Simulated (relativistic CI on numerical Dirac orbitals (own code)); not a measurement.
Fl¹⁴⁺: q coefficients and field-shift factors

Computed by Dirac-Coulomb-Breit CI, KLI orbitals optimised for each configuration, derivatives by finite differences, unscaled Slater integrals, QED left out (own radial code, finite nucleus).

Configurations in the expansion (outside the closed core [Xe] 4f14 5d10): 5f¹⁴6s²6p⁶, 5f¹⁴6s²6p⁵6d, 5f¹⁴6s²6p⁵6f, 5f¹⁴6s6p⁶6d, 5f¹³6s²6p⁶6d, 5f¹⁴6s²6p⁵7s, 5f¹³6s²6p⁶7s. Double excitations out of closed p, d and f shells are left out; levels of such configurations are missing from the list, as are those of other unlisted configurations, and high levels can miss mixing partners.

With x = (α/α₀)² − 1 an excitation energy changes as ω = ω₀ + qx; K = 2q/ω₀ is the relative enhancement. Terms are leading LS components, so labels can repeat. The field-shift factor is F = δν/δ⟨r²⟩ for the transition from the lowest level.

Lowest level 5f¹⁴6s²6p⁶ ¹S0.

```tsv
Level	ω₀ (cm⁻¹)	q (cm⁻¹)	F (GHz/fm²)
5f¹⁴6s²6p⁵6d ³P°0	442363	22870	199
5f¹⁴6s²6p⁵6d ³P°1	457002	27040	207
5f¹⁴6s²6p⁵6d ³F°3	468077	23750	200
5f¹⁴6s²6p⁵6d ³D°2	471764	24080	204
5f¹⁴6s²6p⁵6d ³F°4	512095	71210	268
5f¹⁴6s²6p⁵6d ¹D°2	519218	70390	277
5f¹⁴6s²6p⁵6d ³D°3	536021	70390	271
5f¹⁴6s²6p⁵6d ¹P°1	589210	61190	344
5f¹⁴6s²6p⁵7s ³P°2	723626	-371600	3770
5f¹⁴6s²6p⁵7s ¹P°1	735732	-345500	3540
5f¹³6s²6p⁶6d ³P°2	810725	-256300	478
5f¹³6s²6p⁶6d ³H°5	819161	-258100	475
5f¹³6s²6p⁶6d ³F°3	826807	-257400	477
5f¹³6s²6p⁶6d ³G°4	830880	-257500	478
5f¹³6s²6p⁶6d ³P°1	870637	-207200	533
5f¹³6s²6p⁶6d ³H°6	873073	-208800	543
5f¹³6s²6p⁶6d ¹D°2	875693	-206500	534
5f¹³6s²6p⁶6d ³H°4	876528	-209300	519
5f¹³6s²6p⁶6d ¹D°2	882615	-195000	491
5f¹³6s²6p⁶6d ³D°3	885516	-208000	542
5f¹³6s²6p⁶6d ³F°4	886595	-209200	545
5f¹³6s²6p⁶6d ³G°5	888436	-208800	545
5f¹³6s²6p⁶6d ³G°3	893098	-208200	521
```

At this charge energies of transitions that change n are usually good to better than 1 %, and those within a shell (Δn = 0) to a few per cent. Levels and lines within the n = 5 or 6 shells can be off by up to 10 % or somewhat more, and those that change n by about 2 %, since core polarisation is missing.

Problem. Which transition from the lowest level has the largest |K|?

Solution. 5f¹⁴6s²6p⁵7s ³P°2 at 723626 cm⁻¹, K = -1.03.
